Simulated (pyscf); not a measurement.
**Concerted two-bond exchange: H₃C–CH₂–NH₃⁺ -> H₃C–CH₂–NH₃⁺**

Gas phase, singlet surface, charge 1. Bonds broken: C1–H9, N3–H4. Bonds formed: C1–H4, N3–H9. Single points on ωB97X-D3(BJ)/def2-SVP structures (PySCF, gas phase). MP2 and CC: frozen core, UHF for open shells. ΔMP2 is the change of the MP2 total energy from the triple- to the quadruple-zeta basis.

Transition state (Å):

```xyz
11

C     -1.2526     0.1180    -0.6339
C     -0.4208     0.3894     0.6637
N     -1.3313     0.8405     1.6880
H     -2.0727    -0.4608     0.0460
H     -0.9181    -0.6176    -1.3781
H     -1.5051     1.0825    -1.1252
H      0.0613    -0.5529     0.9601
H      0.3803     1.0924     0.3785
H     -2.4743     0.1252    -0.5633
H     -1.0772     0.4953     2.6114
H     -1.4022     1.8554     1.7459
```

One imaginary mode, 514i cm⁻¹; descent along it reached the two sides named.

```tsv
bond	change	reactant side (Å)	saddle	product side
C1–H9	breaks	1.102	1.224	2.7
N3–H4	breaks	1.030	2.222	2.8
C1–H4	forms	2.7	1.212	1.101
N3–H9	forms	2.8	2.6	1.030
```

Electronic energies relative to the reactant's lowest minimum found (eV):

```json
[
 {"level": "ωB97X-D3(BJ)/def2-TZVP", "barrier": "3.46", "reaction energy": "0.00", "reverse barrier": "3.46"},
 {"level": "PBE/def2-TZVP", "barrier": "3.27", "reaction energy": "0.00", "reverse barrier": "3.27"},
 {"level": "r²SCAN/def2-TZVP", "barrier": "3.38", "reaction energy": "0.00", "reverse barrier": "3.38"},
 {"level": "B3LYP-D3(BJ)/def2-TZVP", "barrier": "3.45", "reaction energy": "0.00", "reverse barrier": "3.45"},
 {"level": "PBE0-D3(BJ)/def2-TZVP", "barrier": "3.39", "reaction energy": "0.00", "reverse barrier": "3.39"},
 {"level": "M06-2X/def2-TZVP", "barrier": "3.45", "reaction energy": "0.00", "reverse barrier": "3.45"},
 {"level": "ωB97M-D3(BJ)/def2-TZVP", "barrier": "3.43", "reaction energy": "0.00", "reverse barrier": "3.43"},
 {"level": "HF/def2-TZVP", "barrier": "3.82", "reaction energy": "0.00", "reverse barrier": "3.82"},
 {"level": "MP2/def2-QZVPP", "barrier": "3.48", "reaction energy": "0.00", "reverse barrier": "3.48"},
 {"level": "CCSD/def2-TZVPP", "barrier": "3.59", "reaction energy": "0.00", "reverse barrier": "3.59"},
 {"level": "CCSD(T)/def2-TZVPP", "barrier": "3.54", "reaction energy": "0.00", "reverse barrier": "3.54"},
 {"level": "CCSD(T)/def2-TZVPP + ΔMP2(QZVPP)", "barrier": "3.51", "reaction energy": "0.00", "reverse barrier": "3.51"}
]
```

With CCSD(T)/def2-TZVPP + ΔMP2(QZVPP) energies and thermal terms (ideal gas, 1 atm, RRHO with modes under 100 cm⁻¹ raised to 100, one conformer, R ln 2 for rigid chiral ones), in eV:

| T (K) | ΔH‡ | ΔG‡ | ΔH | ΔG |
|---|---|---|---|---|
| 298 | 3.29 | 3.28 | 0.00 | 0.00 |
| 600 | 3.30 | 3.26 | 0.00 | 0.00 |
| 900 | 3.30 | 3.24 | 0.00 | 0.00 |
| 1200 | 3.29 | 3.22 | 0.00 | 0.00 |

One saddle was located; it need not be the lowest between these sides. The CCSD(T) − MP2 part came from the unnamed code, without density fitting, on the same reference.
